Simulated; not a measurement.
Reactions of CH₅FOSSi, SMILES `OC(F)[SiH2]S`.

Isolated molecules relaxed with PBE0-D4/def2-TZVP; ΔE leaves out vibrations. CCSD(T)/CBS adds triple-zeta CCSD(T) − MP2 to the extrapolated MP2 energy (def2 sets, frozen cores). This one scheme is used for every species. DFT in def2-TZVPP. def2 core potentials past Kr. For Se, Sn outer-core shells are correlated without core-valence functions, which leaves a few kJ/mol of doubt a bond. Scalar relativity is left out up to krypton. One conformer a species, not always the lowest.

```json
{"reaction": "`OC(F)[SiH2]S` + `O[SiH2][SiH3]` → `[SiH3][SiH2]O[SiH2]S` + `OCF`", "CCSD(T)/CBS(def2) (kJ/mol)": "-141"}
{"reaction": "`OC(F)[SiH2]S` + `OCS` → `OCS[SiH2]S` + `OCF`", "CCSD(T)/CBS(def2) (kJ/mol)": "-97"}
{"reaction": "`OC(F)[SiH2]S` + CH₃OH → `CO[SiH2]S` + `OCF`", "CCSD(T)/CBS(def2) (kJ/mol)": "?"}
{"reaction": "`OC(F)[SiH2]S` + `C=C(Cl)[SeH]` → `C=C(Cl)[SiH2]S` + `OC(F)[SeH]`", "CCSD(T)/CBS(def2) (kJ/mol)": "-28"}
{"reaction": "`OC(F)[SiH2]S` + `BC` → `BC[SiH2]S` + `OCF`", "CCSD(T)/CBS(def2) (kJ/mol)": "-37"}
{"reaction": "`OC(F)[SiH2]S` + `C[SeH]` → `C[Se]C(O)F` + `[SiH3]S`", "CCSD(T)/CBS(def2) (kJ/mol)": "?"}
{"reaction": "`OC(F)[SiH2]S` + H₂O → `O[SiH2]S` + `OCF`", "CCSD(T)/CBS(def2) (kJ/mol)": "?"}
{"reaction": "`OC(F)[SiH2]S` + `OCS[SiH3]` → `OCS[SiH2]S` + `OC(F)[SiH3]`", "CCSD(T)/CBS(def2) (kJ/mol)": "-4"}
{"reaction": "`OC(F)[SiH2]S` + HCl → `S[SiH2]Cl` + `OCF`", "CCSD(T)/CBS(def2) (kJ/mol)": "-118"}
{"reaction": "`OC(F)[SiH2]S` + `[CH3][SnH]([NH2])[OH]` → `C[SiH2]C(O)F` + `[NH2][SnH]([OH])[SH]`", "CCSD(T)/CBS(def2) (kJ/mol)": "-13"}
```

Q: Fill in the missing values. (An estimate is asked.)

A: The calculation gave: `OC(F)[SiH2]S` + CH₃OH → `CO[SiH2]S` + `OCF`: -115.4 kJ/mol; `OC(F)[SiH2]S` + `C[SeH]` → `C[Se]C(O)F` + `[SiH3]S`: +25.5 kJ/mol; `OC(F)[SiH2]S` + H₂O → `O[SiH2]S` + `OCF`: -117.3 kJ/mol.

Largest T1 diagnostic: 0.013, for `[NH2][SnH]([OH])[SH]`.

Wall times of runs on species here (2 to 13 atoms): PBE0-D4/def2-TZVPP single point (25 runs), 0.2 to 12 s each on 2 to 4 threads; CCSD(T)/def2-TZVPP single point (25 runs), 0.25 s to 16 min each on 2 to 4 threads, plus one NVIDIA H100 GPU for 2 of the runs. They ran on various AMD EPYC, Arm Neoverse and Intel Xeon processors (where recorded). Some hosts and some GPUs were shared, and the program was a development build.
